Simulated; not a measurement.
Question: Coulomb parameter of the 6d shell of neutral seaborgium in the model configuration [Rn] 5f14 6d5 7s1, as a second difference U = [E(n + 0.5) + E(n - 0.5) - 2 E(n)] / (0.5)^2 with all orbitals relaxed. "Bare": the charge of the atom changes with n. "Screened": the 7s shell takes up the change at fixed total charge, which measures U(6d,6d) + U(7s,7s) - 2 U(6d,7s). Method: scalar-relativistic Kohn-Sham, SCAN, spin-unpolarised, spherical densities, finite nucleus; meta-GGA in the generalised Kohn-Sham scheme; Fermi nuclear charge, rms radius 5.97 fm (estimated from 0.836 A^(1/3) + 0.57 fm); computed with a radial shooting solver on a logarithmic mesh with Libxc functionals. Estimate both.

Answer: U(bare) = 6.914 eV, U(screened by 7s) = -0.016 eV, against the Slater integral F0(6d,6d) = 10.388 eV with frozen orbitals. The step up makes a negative ion, whose loosely bound charge lowers the bare value.

Run times: 5 timed runs behind this took 0.19 to 0.46 s of wall time each (median 0.19 s), on one thread (processor not recorded).
